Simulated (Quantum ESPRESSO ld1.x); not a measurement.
Task: Coherent X-ray form factor from a spherical all-electron density. All-electron calculation, Dirac Kohn-Sham, revPBE, spin-unpolarised, spherical densities, point nucleus. Program: ld1.x of Quantum ESPRESSO 7.5.

sin(theta)/lambda (1/angstrom),f0 (electrons)
0.05,96.126
0.1,93.644
0.15,89.928
0.2,85.459
0.25,80.691
0.3,75.974
0.4,67.436
0.5,60.408
0.6,54.670
0.8,45.828
1,39.269
1.25,33.010
1.5,27.985
2,20.403

The species is in the configuration that NIST lists as its ground one. Which atom or ion scatters so?

Result: The fermium ion Fm3+, [Rn] 5f11. Extrapolating in s^2 from the first two rows gives f0(0) = 97.0, near the electron count 97; among species with that count, the fall with angle is slower the higher Z, and the table is that of Z = 100; from so few rows the species is fixed only to a neighbour or two.

The run behind this took 2 s of wall time on one thread (processor not recorded).
